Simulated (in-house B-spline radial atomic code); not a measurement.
**Response and correlation of the flerovium ion Fl⁸²⁺**

Closed shell [Ar] 3d10 4s2 (4p1/2)2. Computed with a B-spline radial code for spherical atoms: Dirac-Hartree-Fock, relativistic RPA (time-dependent Dirac-Hartree-Fock) for the response and second-order many-body perturbation theory for correlation, no-pair Dirac-Coulomb Hamiltonian, finite nucleus.

The shells are closed in jj coupling only; the real ground state mixes other jj configurations.

The configuration is carried over from the isoelectronic series.

```tsv
multipole (bohr³, bohr⁵, bohr⁷)	uncoupled	coupled RPA
dipole	0.0016801	0.0016428
quadrupole	6.9183e-05	7.1974e-05
octupole	2.6325e-06	?
```

Q: What is the coupled octupole polarisability?

A: 2.7281e-06 atomic units, +4 % against the uncoupled value.

Q: Which subshells carry the dipole polarisability?

A: 4s1/2 46.5 %, 4p1/2 41.4 %, 3d5/2 6.6 %.

Q: What does the dipole shielding factor come to?

A: The dipole shielding factor is 0.280, against the exact N/Z = 32/114 = 0.281 of the non-relativistic theorem.

Dipole polarisability at imaginary frequency:

```
u (Eh)  α(iu) (bohr³)
     0       0.001643
  37.8       0.001142
   113      0.0004453
   227      0.0002072
   378      0.0001067
   756      3.601e-05
  1510      1.062e-05
  3780      1.893e-06
```

Q: What dispersion coefficients follow for two such ions (the dispersion part alone)?

A: C6 = (3/π)∫α(iu)²du = 0.0001309 hartree·bohr⁶ and C8 = 2.902e-05 hartree·bohr⁸.

Lowest J = 1 odd-parity excitations:

```tsv
energy (eV)	oscillator strength	leading channel	weight
1307.4	0.986	4s1/2 → p3/2	0.948
1408.6	2.54	4p1/2 → d3/2	0.953
3166.4	0.121	4p1/2 → s1/2	0.999
3488.3	0.27	4s1/2 → p1/2	0.999
3935.2	0.0674	4p1/2 → d3/2	0.999
4000	0.0136	4s1/2 → p3/2	1.0
4835.2	0.0298	4p1/2 → s1/2	1.0
5109.3	0.0778	4s1/2 → p1/2	0.998
```

Second-order correlation energy by the highest angular momentum of the excited pair (hartree): s -0.06125, p -0.3525, d -0.6122, f -0.7463, g -0.2249, h -0.09346, i -0.04172, k -0.02091.

Q: What is the second-order correlation energy at the partial-wave limit?

A: The listed waves sum to -2.1532 hartree; extrapolating the increments as (l + 1/2)⁻⁴ gives -2.1959 hartree, -1.87 eV per electron.

Timing: the run behind this took 3.8 s (wall time) on one thread (processor not recorded).
